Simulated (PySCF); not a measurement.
## Which functional comes closest?

Molecule: SMILES OC(=O)C1=CC=CO1, C5H4O3.

Bonds (- single, = double, # triple, : aromatic): O1=C2 1.206 Å, C2-O3 1.337 Å, C2-C4 1.464 Å, C4:C5 1.370 Å, C5:C6 1.422 Å, C6:C7 1.368 Å, C7:O8 1.339 Å, O8:C4 1.352 Å. O3 carries H9; C5 carries H10; C6 carries H11; C7 carries H12.

Geometry PBE0-D3(BJ)/def2-SVP throughout; GIAO in PySCF, gas phase, one conformer, non-relativistic; equivalent atoms averaged; basis pcSseg-1.

Reference values (estimated from measurements, as parent shift plus tabulated substituent increments; solution, not stated per compound (mostly CDCl3 or CCl4); Pretsch, Buehlmann, Badertscher, Structure Determination of Organic Compounds, 4th ed. (2009)): δ(H10) = 7.35 ppm, δ(H11) = 6.57 ppm, δ(H12) = 7.66 ppm. Computed shifts are taken against TMS, calculated as an isolated molecule at each level.

How do the functionals PBE, BP86, KT2, KT3, B97-D, B3LYP, PBE0, BHandHLYP, CAM-B3LYP perform against the reference? Times are CPU seconds on shared hosts with different chips, so compare them loosely; the GGAs took longer than the global hybrids here, which isn't the general rule, and the cause wasn't traced.

## Answers


```
functional                    kind   H10   H11   H12  mean abs. error H  core-s
       PBE                     GGA  7.39  6.57  7.31               0.13      20
      BP86                     GGA  7.40  6.57  7.32               0.13      20
       KT2                     GGA  7.33  6.50  7.35               0.13      20
       KT3                     GGA  7.29  6.46  7.32               0.17      20
     B97-D                     GGA  7.34  6.50  7.29               0.15      20
     B3LYP           global hybrid  7.48  6.58  7.37               0.14      13
      PBE0           global hybrid  7.59  6.69  7.45               0.19      12
 BHandHLYP           global hybrid  7.70  6.68  7.51               0.20      13
 CAM-B3LYP  range-separated hybrid  7.59  6.65  7.43               0.18      21
```

For $^{1}$H the closest is PBE (0.13 ppm, with BP86, KT2, B3LYP, B97-D practically level) and the furthest BHandHLYP (0.20 ppm). One molecule is a small sample, and vibrational and solvent effects are absent from the calculation.
